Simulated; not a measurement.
Values are calculated unless marked as measured or tabulated.
Exchange energies: the exact (Fock) value of the Kohn-Sham orbitals and density-functional approximations, in hartree. Species: Ne [Ne]; Bi [Hg] 6p3; Ca+ [Ar] 4s1; Be3+ 1s1; Hg+ [Xe] 4f14 5d10 6s1. Level of theory: non-relativistic Kohn-Sham, exchange-only PBE, spin-polarised, spherical densities, point nucleus (a radial shooting solver on a logarithmic mesh with Libxc functionals). Every spin shell is full or empty, so the densities are truly spherical. Functionals are evaluated on that one density, not self-consistently.

functional        Ne        Bi       Ca+      Be3+       Hg+
exact       -12.0195  -366.068  -35.0604  -1.24351  -344.860
LDA          -10.976   -352.32   -32.471   -1.0672   -331.82
OPTX         -12.060   -373.09   -35.115   -1.2370   -351.47
WC           -11.851   -363.77   -34.556   -1.1945   -342.78
B86b         -12.092   -365.99   -35.089   -1.2307   -344.92
EV93         -12.319   -364.08   -35.364   -1.2914   -343.16
APBE         -12.162   -366.88   -35.257   -1.2381   -345.77
TPSS         -12.118   -364.41   -35.117   -1.2442   -343.45
revTPSS      -12.050   -362.72   -34.866   -1.2441   -341.81
MVS          -12.047   -366.30   -34.991   -1.2443   -345.17

Cost: 5 timed runs behind this took 0.09 to 0.45 s of wall time each (median 0.21 s), on one thread (processor not recorded).
